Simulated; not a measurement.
Xe I, 54 electrons, occupied as [Xe] (the NIST ground configuration). All-electron calculation, scalar-relativistic Kohn-Sham, exchange-only PBE, spin-polarised, spherical densities, point nucleus. Program: a radial shooting solver on a logarithmic mesh with Libxc functionals.

X-ray form factor f0, the Fourier transform of the density (f0(0) = 54):

| sin(theta)/lambda (1/angstrom) | f0 (electrons) |
|---|---|
| 0.05 | 52.901 |
| 0.1 | 50.095 |
| 0.15 | 46.574 |
| 0.2 | 43.099 |
| 0.25 | 39.986 |
| 0.3 | 37.264 |
| 0.4 | 32.661 |
| 0.5 | 28.772 |
| 0.6 | 25.466 |
| 0.8 | 20.617 |
| 1 | 17.574 |
| 1.25 | 14.856 |
| 1.5 | 12.462 |
| 2 | 8.534 |

Time and hardware: the run behind this took 0.24 s of wall time on one thread (processor not recorded).
